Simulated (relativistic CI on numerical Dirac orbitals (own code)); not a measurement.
**Radial parameters of Np⁴⁴⁺**

Computed by Dirac-Coulomb-Breit CI, orbitals from a KLI potential per configuration, model QED, unscaled Slater integrals (own radial code, finite nucleus).

Slater integrals F^k, G^k are unscaled and averaged over j, outside the closed core [Ar] 3d10; ζ comes from projecting the Hamiltonian with its Breit term on Σ l·s of the shell.

- 4s2 4p6 4d10 4f3: F^2(4f,4f) = 357170, F^4(4f,4f) = 234180, F^6(4f,4f) = 171710, ζ(4f) = 35743 cm⁻¹; <r>(4f) = 0.2976, <r^2>(4f) = 0.1006 (bohr units).
- 4s2 4p6 4d9 4f4: ζ(4d) = 175700, F^2(4f,4f) = 356630, F^4(4f,4f) = 233810, F^6(4f,4f) = 171430, F^2(4d,4f) = 314930, F^4(4d,4f) = 204450, G^1(4d,4f) = 318490, G^3(4d,4f) = 220940, G^5(4d,4f) = 162730, ζ(4f) = 35492 cm⁻¹; <r>(4d) = 0.3199, <r^2>(4d) = 0.1172, <r>(4f) = 0.298, <r^2>(4f) = 0.1009 (bohr units).
- 4s2 4p6 4d10 4f2 5s: F^2(4f,4f) = 359640, F^4(4f,4f) = 235900, F^6(4f,4f) = 173010, ζ(4f) = 36319, G^3(4f,5s) = 45870 cm⁻¹; <r>(4f) = 0.2959, <r^2>(4f) = 0.09943, <r>(5s) = 0.5337, <r^2>(5s) = 0.3182 (bohr units).

Averages of the first 10 configurations, taken without configuration mixing, which lowers the lowest level and can move excited configurations by several eV; other configurations of the list can lie among them:

| Configuration | Parity | States | Average energy above the lowest level (eV) |
| --- | --- | --- | --- |
| 4s2 4p6 4d10 4f3 | odd | 364 | 35.9 |
| 4s2 4p6 4d9 4f4 | even | 10010 | 379.7 |
| 4s2 4p6 4d10 4f2 5s | even | 182 | 441.8 |
| 4s2 4p5 4d10 4f4 | odd | 6006 | 775.3 |
| 4s2 4p6 4d10 4f2 5p | odd | 546 | 590.5 |
| 4s2 4p6 4d10 4f 5s2 | odd | 14 | 863.9 |
| 4s 4p6 4d10 4f4 | even | 2002 | 1133.3 |
| 4s2 4p6 4d10 4f 5s 5p | even | 168 | 1008.5 |
| 4s2 4p6 4d10 4f2 5d | even | 910 | 757.2 |
| 4s2 4p6 4d9 4f3 5s | odd | 7280 | 781.8 |

The run behind this took 1.5 s of wall time on one thread (processor not recorded).
